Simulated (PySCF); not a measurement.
A drawing and its optimised geometry.

CH8B2SSi. Drawn bonds (atoms numbered from 1): B1–C2, C2–B3, C2–S4, S4–Si5, B1–H6, B1–H7, C2–H8, B3–H9, B3–H10, Si5–H11, Si5–H12, Si5–H13.

Geometry after optimisation with GFN2-xTB (Å):

```
atom  x, y, z in Å
B1    -0.964   -0.499   -1.239
C2    -1.258    0.279    0.148
B3    -0.933   -0.493    1.405
S4     0.004    1.155   -0.871
Si5    1.958    0.580   -0.082
H6    -0.250   -1.434   -1.233
H7    -1.738   -0.367   -2.111
H8    -2.154    0.889    0.108
H9    -1.824   -0.826    2.087
H10    0.160   -0.834    1.663
H11    2.156   -0.856   -0.194
H12    2.830    1.324   -0.983
H13    2.010    1.083    1.283
```

Here a drawn bond counts as lost beyond 1.3 times the sum of covalent radii plus 0.1 Å; another pair counts as a new contact within 1.08 times that sum, or 1.2 times among H, C, N, O, F, S and Cl. Covalent radii used (Å): B 0.84, C 0.73, H 0.31, S 1.05, Si 1.11.

**Question.** Which drawn bonds no longer describe this geometry, and which new contacts appear?

**Answer.** No drawn bond is lost. New contacts: B1–S4 (1.95 Å; radii sum 1.89 Å). The tight-binding optimisation can itself be at fault, so a check at a higher level is due before the drawing is dismissed.

**Question.** How long is each drawn bond in this geometry?

**Answer.** 
```csv
drawn bond,length (Å),over radii sum
B1–C2,1.617,1.03
C2–B3,1.510,0.96
C2–S4,1.843,1.04
S4–Si5,2.184,1.01
B1–H6,1.176,1.02
B1–H7,1.174,1.02
C2–H8,1.085,1.04
B3–H9,1.171,1.02
B3–H10,1.174,1.02
Si5–H11,1.454,1.02
Si5–H12,1.457,1.03
Si5–H13,1.456,1.03
```

All values are computed, not measured.

Run time: the PBE0/pcSseg-1 NMR shielding run behind this (13 atoms in its input) took 54 s on one thread of Intel Xeon at 2.5 GHz, with a peak memory of 0.69 GiB. The host was shared with other jobs, which can slow a run.
